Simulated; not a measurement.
Computed with an electronic-structure code on PBE0-D4/def2-TZVP structures; ΔE is electronic, products minus reactants. CBS: MP2 limit from def2 TZ/QZ plus the TZ coupled-cluster correction, frozen cores. This one scheme is used for every species. DFT in def2-TZVPP. One conformer a species, not always the lowest. Close contacts that the SMILES don't draw, and that count in the energies: H···Al 1.90 Å in `[SiH3][Al]1[BH][SiH2]1`; H···Al 1.94 Å in `B[O][Al]1[BH][SiH2]1`.

Reaction (cleavage of the Al–Si bond): `[SiH3][Al]1[BH][SiH2]1` + `BO` → `B[O][Al]1[BH][SiH2]1` + SiH₄

| level | ΔE (kJ/mol) |
| --- | --- |
| ωB97M-V | -111.5 |
| MP2/def2-SVP | -112.0 |
| CCSD/def2-SVP | -108.2 |
| SCS-MP2/def2-TZVPP | -118.1 |

(1) What does CCSD(T)/CBS give? (Estimate.)

(2) What do rigid-rotor, harmonic-oscillator terms from PBE0-D4/def2-TZVP frequencies (298.15 K, 1 bar) make of the CCSD(T)/CBS value? (An estimate is asked.)

Largest T1 diagnostic among the species: 0.016.

Results:

(1) The program gave: -106.1 kJ/mol. The listed levels differ from it by -5.4, -5.9, -2.1, -12.0 kJ/mol.

(2) Computed: ΔZPE = -9.9 kJ/mol, ΔH = -114.6 kJ/mol, ΔS = -11 J/(mol·K), ΔG = -111.2 kJ/mol. Modes under 50 cm⁻¹ make the entropy rough.

From PBE to PBE0 (25 % exact exchange), in def2-TZVPP and without D4, ΔE moves by −7.1 kJ/mol. In def2-TZVPP, CCSD(T) changes the Hartree–Fock value by +26.1 kJ/mol (the triples alone add +4.4 kJ/mol) and MP2 changes it by +18.6 kJ/mol. Leaving LDA and LC-ωPBE aside and taking each functional with its dispersion term where it has one, the values, not all of them listed here, spread over 37.4 kJ/mol, from BHLYP-D4 to PBE-D4.

CCSD(T)/CBS has its own doubt, a few kJ/mol and more with outer-core shells, so smaller differences from it don't rank the levels.

Wall-clock times of runs on species here (5 to 10 atoms): CCSD(T)/def2-SVP single point (4 runs), 0.15 to 6 s each; PBE0-D4/def2-TZVPP single point (4 runs), 0.45 to 6 s each; LC-wPBE/def2-TZVPP single point (2 runs), 3.6 to 5 s each; B97M-V/def2-TZVPP single point (4 runs), 2 to 19 s each; PBE0-D4/def2-TZVP relaxation (4 runs), 2 s to 3.7 min each; CCSD(T)/def2-TZVPP single point (4 runs), 1 s to 11 min each. They ran on 2 threads of Arm Neoverse V1 or Arm Neoverse V2 (where recorded). Some hosts were shared with other jobs. The program was a development build.
